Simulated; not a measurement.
Reaction (hydrogenolysis of a Ge–O bond): `C[O][Ge][OH]` + H₂ → `C[O][GeH]` + H₂O

Calculated with an electronic-structure code (gas phase, PBE0-D4/def2-TZVP geometries, no zero-point term in ΔE). CCSD(T)/CBS is the MP2 limit (def2-TZVPP, def2-QZVPP) plus CCSD(T) − MP2 in def2-TZVPP, frozen cores. This one scheme is used for every species. DFT in def2-TZVPP. For Ge outer-core shells are correlated without core-valence functions, which leaves a few kJ/mol of doubt a bond. Scalar relativity is left out up to krypton. One conformer a species, not always the lowest.

```tsv
species	PBE0-D4 energy (Eh)
`C[O][Ge][OH]`	-2267.62051
H₂	-1.16855
`C[O][GeH]`	-2192.37636
H₂O	-76.38097
```

(1) Work out ΔE.

Largest T1 diagnostic among the species: 0.016.

## Answers

(1) ΔE = (-2192.37636) + (-76.38097) − (-2267.62051) − (-1.16855) = 0.03173 Eh = +83.3 kJ/mol. CCSD(T)/CBS gives +88.5 kJ/mol.

From PBE to PBE0 (25 % exact exchange), in def2-TZVPP and without D4, ΔE moves by −6.3 kJ/mol. The D4 term adds +4.7 kJ/mol with B3LYP and +2.5 kJ/mol with PBE0; it sums over pairs of atoms, weighted by their polarisabilities, and B3LYP, whose exchange is more repulsive, gets the larger term.

B3LYP here is the variant with VWN-RPA as its local correlation; programs differ in this.

Wall times of runs on species here (2 to 7 atoms): PBE0-D4/def2-TZVP vibrational analysis (3 runs), 0.15 to 74 s each; MP2/def2-QZVPP single point, 16 s. They ran on 2 threads (processor not recorded). The program was a development build.
